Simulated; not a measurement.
Consider the substitution at a C–C bond: `C/C=C/C(=O)OCC` + CH₃OH → `C/C=C\OC` + `CCOC=O`.

Isolated molecules relaxed with PBE0-D4/def2-TZVP; ΔE leaves out vibrations. CCSD(T)/CBS adds triple-zeta CCSD(T) − MP2 to the extrapolated MP2 energy (def2 sets, frozen cores). This one scheme is used for every species. Double bonds are as drawn, so ΔE can hold a change between cis and trans. DFT in def2-TZVPP. B3LYP here is the variant with VWN-RPA as its local correlation; programs differ in this. One conformer a species, not always the lowest.

`C/C=C/C(=O)OCC`:

Z-matrix (Å, degrees):
```
C
C 1 1.484
H 1 1.095 2 110.6
H 1 1.091 2 111.9 3 121.2
H 1 1.095 2 110.6 3 -117.5
C 2 1.331 1 124.7 3 -121.2
H 2 1.087 1 117.1 3 58.9
C 6 1.471 2 124.6 1 -179.9
H 6 1.085 2 121.6 1 -0.1
O 8 1.206 6 123.1 2 179.2
O 8 1.342 6 113.3 2 -1.0
C 11 1.431 8 116.3 6 179.1
C 12 1.509 11 111.5 8 -84.3
H 12 1.091 11 104.6 8 155.3
H 12 1.091 11 108.9 8 38.6
H 13 1.091 12 110.7 11 64.6
H 13 1.093 12 109.8 11 -176.0
H 13 1.092 12 110.8 11 -56.4
```

CH₃OH:

Cartesian coordinates in Å:
```
C -0.098 -0.342 -0.023
O 0.721 0.788 -0.216
H 0.410 -1.188 -0.487
H -1.081 -0.232 -0.497
H -0.245 -0.574 1.040
H 0.293 1.548 0.183
```

`C/C=C\OC`:

Cartesian coordinates in Å:
```
C -1.915 0.921 0.015
C -0.523 1.179 0.479
C 0.494 0.333 0.355
O 0.365 -0.896 -0.201
C 1.579 -1.562 -0.451
H -2.618 0.918 0.854
H -1.990 -0.041 -0.493
H -2.251 1.700 -0.676
H -0.306 2.123 0.966
H 1.490 0.582 0.716
H 1.328 -2.550 -0.834
H 2.167 -1.675 0.468
H 2.180 -1.031 -1.197
```

`CCOC=O`:

```xyz
11

C    -1.100    0.805    0.126
C     0.018    0.054    0.804
O     1.208    0.045   -0.003
C     1.285   -0.903   -0.931
O     0.467   -1.748   -1.152
H    -1.965    0.857    0.791
H    -1.406    0.301   -0.791
H    -0.793    1.825   -0.115
H    -0.270   -0.977    1.016
H     0.322    0.540    1.731
H     2.236   -0.798   -1.475
```

| level | ΔE (kJ/mol) |
| --- | --- |
| PBE | 43.3 |
| PBE0 | 48.9 |
| B3LYP | 44.9 |
| MP2/CBS(def2) | 56.8 |

(1) What does CCSD(T)/CBS give? (Estimate.)

Largest T1 diagnostic among the species: 0.014.

Answers

(1) The calculation gave: +54.6 kJ/mol. The listed levels differ from it by -11.3, -5.7, -9.7, 2.2 kJ/mol.

The D4 term adds +3.2 kJ/mol with B3LYP and +2.1 kJ/mol with PBE0; it sums over pairs of atoms, weighted by their polarisabilities, and B3LYP, whose exchange is more repulsive, gets the larger term. From PBE to PBE0 (25 % exact exchange), in def2-TZVPP and without D4, ΔE moves by +5.6 kJ/mol.

CCSD(T)/CBS has its own doubt, a few kJ/mol and more with outer-core shells, so smaller differences from it don't rank the levels.

Wall-clock times of runs on species here (6 to 18 atoms): PBE0-D4/def2-TZVPP single point (4 runs), 0.9 to 5.5 s each on 2 to 4 threads, plus one NVIDIA H100 GPU for one of the runs; PBE0-D4/def2-TZVP relaxation (4 runs), 6 to 34 s each on 2 to 4 threads, plus one NVIDIA H100 GPU for one of the runs; CCSD(T)/def2-TZVPP single point (4 runs), 6.5 s to 1.7 min each on 2 to 4 threads, plus one NVIDIA H100 GPU for one of the runs; PBE0-D4/def2-TZVP vibrational analysis (2 runs), 29 to 59 s each on 2 to 4 threads. They ran on various AMD EPYC and Arm Neoverse processors (where recorded). Some hosts and some GPUs were shared with other jobs. The program was a development build.
